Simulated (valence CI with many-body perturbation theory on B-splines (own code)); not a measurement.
# Th50+: calculated level list

Calculated by relativistic CI+MBPT: four valence electrons over a frozen Dirac-Fock core [Kr], a basis of 9 s, 9 p, 10 d, 8 f, 5 g, 3 h, 1 i functions for each j, with the one-electron correlation potential Σ1 (screened to all orders), the two-electron term Σ2, the three-electron term Σ3, Breit, model QED; selected single and double excitations, second order for the rest (own B-spline code, finite nucleus).

No measured spectrum was set against this ion. As an estimate, large intervals hold to a few tenths of a per cent, small ones and those within an open d or f shell to about a per cent. The list stops below the first excitations out of the core. Only levels of the ground parity were solved; by the run's estimate the other parity begins above the list, which can be wrong where configurations are misplaced.

Levels 1 to 31 of 31, with energies above the lowest level, (4d3/2^4) J=0. "Leading %" is the weight of the configuration and term that name the level; weights of strongly mixed levels are sums over their largest components and can fall short. In the jj column 3d3/2^4 stands for four electrons in 3d with j = 3/2. Lifetimes count E1, E2, E3, M1 and M2 decay at the calculated energies, and are blank where another channel may lead or the interval is too uncertain; long ones can be off by a factor of two.

| No. | Configuration | Term | J | E (cm⁻¹) | Leading % | Lifetime | Second component | Leading jj |
| --- | --- | --- | --- | --- | --- | --- | --- | --- |
| 1 | 4d⁴ | ³P | 0 | 0 | 61 |  | 24 % 4d⁴ ⁵D | 4d3/2^4 (99 %) |
| 2 | 4d⁴ | ⁵D | 1 | 379420 | 55 | 773 ns | 45 % 4d⁴ ³P | 4d3/2^3 4d5/2 (99 %) |
| 3 | 4d⁴ | ³F | 4 | 432370 | 28 |  | 26 % 4d⁴ ¹G | 4d3/2^3 4d5/2 (99 %) |
| 4 | 4d⁴ | ⁵D | 2 | 444850 | 27 | 211 μs | 20 % 4d⁴ ¹D | 4d3/2^3 4d5/2 (97 %) |
| 5 | 4d⁴ | ³F | 3 | 457330 | 31 |  | 20 % 4d⁴ ³G | 4d3/2^3 4d5/2 (98 %) |
| 6 | 4d⁴ | ⁵D | 2 | 794870 | 58 | 461 ns | 14 % 4d⁴ ³P | 4d3/2^2 4d5/2^2 (98 %) |
| 7 | 4d⁴ | ⁵D | 0 | 795720 | 67 | 343 ns | 24 % 4d⁴ ¹S | 4d3/2^2 4d5/2^2 (99 %) |
| 8 | 4d⁴ | ³H | 4 | 810710 | 40 | 766 ns | 33 % 4d⁴ ⁵D | 4d3/2^2 4d5/2^2 (99 %) |
| 9 | 4d⁴ | ⁵D | 3 | 816090 | 48 | 775 ns | 28 % 4d⁴ ³G | 4d3/2^2 4d5/2^2 (97 %) |
| 10 | 4d⁴ | ³H | 5 | 834290 | 66 | 1.58 μs | 34 % 4d⁴ ³G | 4d3/2^2 4d5/2^2 (100 %) |
| 11 | 4d⁴ | ¹I | 6 | 849440 | 55 | 3.09 ms | 44 % 4d⁴ ³H | 4d3/2^2 4d5/2^2 (100 %) |
| 12 | 4d⁴ | ³D | 1 | 853420 | 45 | 838 ns | 38 % 4d⁴ ³P | 4d3/2^2 4d5/2^2 (98 %) |
| 13 | 4d⁴ | ³F | 3 | 864920 | 45 | 1.21 μs | 22 % 4d⁴ ³G | 4d3/2^2 4d5/2^2 (99 %) |
| 14 | 4d⁴ | ³G | 4 | 870970 | 52 | 3.89 μs | 41 % 4d⁴ ¹G | 4d3/2^2 4d5/2^2 (99 %) |
| 15 | 4d⁴ | ³F | 2 | 876520 | 34 | 2.55 μs | 29 % 4d⁴ ³P | 4d3/2^2 4d5/2^2 (99 %) |
| 16 | 4d⁴ | ³F | 2 | 928250 | 53 | 711 ns | 28 % 4d⁴ ³P | 4d3/2^2 4d5/2^2 (99 %) |
| 17 | 4d⁴ | ³F | 4 | 948390 | 64 | 2.61 μs | 30 % 4d⁴ ¹G | 4d3/2^2 4d5/2^2 (99 %) |
| 18 | 4d⁴ | ¹D | 2 | 1001100 | 49 | 12.9 μs | 25 % 4d⁴ ³P | 4d3/2^2 4d5/2^2 (97 %) |
| 19 | 4d⁴ | ¹S | 0 | 1071300 | 54 | 2.70 μs | 46 % 4d⁴ ³P | 4d3/2^2 4d5/2^2 (95 %) |
| 20 | 4d⁴ | ⁵D | 4 | 1227300 | 42 | 382 ns | 24 % 4d⁴ ³H | 4d3/2 4d5/2^3 (98 %) |
| 21 | 4d⁴ | ³F | 3 | 1231200 | 40 | 343 ns | 35 % 4d⁴ ⁵D | 4d3/2 4d5/2^3 (99 %) |
| 22 | 4d⁴ | ³D | 1 | 1251900 | 44 | 282 ns | 30 % 4d⁴ ³P | 4d3/2 4d5/2^3 (99 %) |
| 23 | 4d⁴ | ³G | 5 | 1260800 | 66 | 684 ns | 34 % 4d⁴ ³H | 4d3/2 4d5/2^3 (100 %) |
| 24 | 4d⁴ | ³H | 6 | 1265000 | 55 | 827 ns | 44 % 4d⁴ ¹I | 4d3/2 4d5/2^3 (100 %) |
| 25 | 4d⁴ | ³F | 2 | 1291800 | 45 | 446 ns | 36 % 4d⁴ ³P | 4d3/2 4d5/2^3 (98 %) |
| 26 | 4d⁴ | ³D | 3 | 1300300 | 37 | 590 ns | 29 % 4d⁴ ¹F | 4d3/2 4d5/2^3 (99 %) |
| 27 | 4d⁴ | ¹S | 0 | 1328300 | 68 | 755 ns | 27 % 4d⁴ ³P | 4d3/2 4d5/2^3 (93 %) |
| 28 | 4d⁴ | ³P | 1 | 1358500 | 86 | 497 ns | 10 % 4d⁴ ³D | 4d3/2 4d5/2^3 (99 %) |
| 29 | 4d⁴ | ³F | 3 | 1360300 | 62 | 688 ns | 34 % 4d⁴ ¹F | 4d3/2 4d5/2^3 (100 %) |
| 30 | 4d⁴ | ¹G | 4 | 1364200 | 62 | 653 ns | 25 % 4d⁴ ³F | 4d3/2 4d5/2^3 (99 %) |
| 31 | 4d⁴ | ¹D | 2 | 1376200 | 54 | 700 ns | 26 % 4d⁴ ³P | 4d3/2 4d5/2^3 (96 %) |

The ionisation energy to 4d³ ²D3/2 of the next ion comes out as 2865.7 eV (NIST: 2864 ± 4 eV (theoretical)). All 31 levels together are meant to be complete up to 1424600 cm⁻¹.

Time and hardware: the run behind this took 2.3 min on one thread of AMD EPYC 7R43 (Zen 3). The host was shared, so the time is rough.
